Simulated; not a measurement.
A set of 12 reactions (redistribution), with CCSD(T)/CBS values in kJ/mol:

```
                                                                                 reaction      ΔE
       `[CH3][AlH][Se]C` + `[SiH3]CN[SiH2]Cl` → `[CH3][AlH][NH]C[SiH3]` + `C[Se][SiH2]Cl`    24.8
            `N[SiH](F)[SiH2][SiH3]` + `BO[SiH2]N` → `N[SiH2]O[SiH](N)F` + `B[SiH2][SiH3]`    13.7
                            `C[Te][SiH2]O` + `CC[SiH2]Br` → `O[SiH2][SiH2]Br` + `CC[Te]C`    92.8
                    `B[SiH2]CS[SiH3]` + `C[O][GeH3]` → `B[SiH2]OC` + `[SiH3]S[CH2][GeH3]`   -59.8
    `[SiH3]N[SiH2][SeH]` + `[GeH3][CH2][TeH]` → `[SeH][SiH2][TeH]` + `[SiH3]N[CH2][GeH3]`    61.8
                                  `O=CB[SiH3]` + `CN[SiH2]O` → `O[SiH2]N[SiH3]` + `CBC=O`  -159.4
    `O[SiH2]BO[SiH3]` + `O[CH]([AlH2])[SiH3]` → `O[SiH2]C(O)[SiH3]` + `[AlH2][BH]O[SiH3]`     0.0
                          `[SiH3]C[AsH2]` + `O=CO[SiH3]` → `[SiH3]O[AsH2]` + `O=CC[SiH3]`    43.4
  `CC(=O)[O][Ge]([F])([F])[F]` + `[GeH3][I]` → `[F][Ge]([F])([F])[I]` + `CC(=O)[O][GeH3]`     8.0
        `[NH2][SnH2][SiH2]O` + `C[SiH2]S[SiH3]` → `[CH3][SnH2][SiH2]O` + `N[SiH2]S[SiH3]`   -32.2
                       `[SiH3]C[O][ZnH]` + `BB[SiH2]O` → `O[SiH2][BH][ZnH]` + `BOC[SiH3]`   -64.7
`[F][Ge]([F])([F])[Cl]` + `C[NH][InH][CH3]` → `[F][GeH]([F])[F]` + `C[NH][In]([CH3])[Cl]`   -79.6
```

Calculated with an electronic-structure code (gas phase, PBE0-D4/def2-TZVP geometries, no zero-point term in ΔE). CCSD(T)/CBS adds triple-zeta CCSD(T) − MP2 to the extrapolated MP2 energy (def2 sets, frozen cores). DFT in def2-TZVPP. def2 core potentials past Kr. For As, Br, Ge, I, In, Se, Sn, Te outer-core shells are correlated without core-valence functions, which leaves a few kJ/mol of doubt a bond. Scalar relativity is left out up to krypton. Each species was taken in one conformer, which may not be the lowest. Close contacts that the SMILES don't draw, and that count in the energies: Ge···O 2.15 Å in `CC(=O)[O][Ge]([F])([F])[F]`; H···B 1.34 Å in `BB[SiH2]O`.

**Question.** Give the mean, mean absolute and largest difference (level minus CCSD(T)/CBS, kJ/mol) for: PBE-D4, r2SCAN-D4, PBE0-D4, ωB97X-V, ωB97M-V, B2PLYP, PBE, r2SCAN, HF/def2-TZVPP, MP2/def2-TZVPP, CCSD/def2-TZVPP, HF/def2-QZVPP, MP2/def2-QZVPP, MP2/CBS(def2). (Estimate.)

**Answer.** Computed: 
| level | mean | mean absolute | largest |
| --- | --- | --- | --- |
| PBE-D4 | 6.3 | 12.2 | 27.6 |
| r2SCAN-D4 | 4.6 | 6.5 | 18.7 |
| PBE0-D4 | 3.4 | 6.4 | -17.1 |
| ωB97X-V | 0.0 | 4.0 | -13.4 |
| ωB97M-V | 1.0 | 3.1 | 7.6 |
| B2PLYP | -1.0 | 3.4 | -14.9 |
| PBE | 5.8 | 11.8 | 28.3 |
| r2SCAN | 4.4 | 6.5 | 18.2 |
| HF/def2-TZVPP | -13.0 | 16.8 | -95.1 |
| MP2/def2-TZVPP | 1.9 | 3.1 | 7.4 |
| CCSD/def2-TZVPP | -1.9 | 4.2 | -24.3 |
| HF/def2-QZVPP | -13.1 | 16.9 | -91.3 |
| MP2/def2-QZVPP | 1.4 | 3.4 | 12.8 |
| MP2/CBS(def2) | 1.1 | 4.2 | 15.9 |

The largest T1 diagnostic in the set is 0.021, for `O=CB[SiH3]` (customary mark 0.02).

CCSD(T)/CBS is a level of theory with its own doubt, and the functionals carry their triple-zeta basis error, so these figures describe this set and don't rank the functionals.

Wall times of runs on species here (5 to 15 atoms): PBE-D4/def2-TZVPP single point (48 runs), 0.7 to 11 s each on 2 to 4 threads, plus one NVIDIA H100 GPU for 3 of the runs; r2SCAN-D4/def2-TZVPP single point (48 runs), 1.5 to 10 s each on 2 to 4 threads, plus one NVIDIA H100 GPU for 3 of the runs; B97M-V/def2-TZVPP single point (33 runs), 2 to 18 s each on 2 to 4 threads, plus one NVIDIA H100 GPU for one of the runs; wB97M-V/def2-TZVPP single point (48 runs), 3.9 to 29 s each on 2 to 4 threads, plus one NVIDIA H100 GPU for 3 of the runs; PBE0-D4/def2-TZVP relaxation (48 runs), 6.5 s to 2.2 min each on 2 to 4 threads, plus one NVIDIA H100 GPU for 3 of the runs; CCSD(T)/def2-TZVPP single point (46 runs), 2.3 s to 13 min each on 2 to 4 threads, plus one NVIDIA H100 GPU for 4 of the runs. They ran on various AMD EPYC, Arm Neoverse and Intel Xeon processors (where recorded). Some hosts and some GPUs were shared, and the program was a development build.
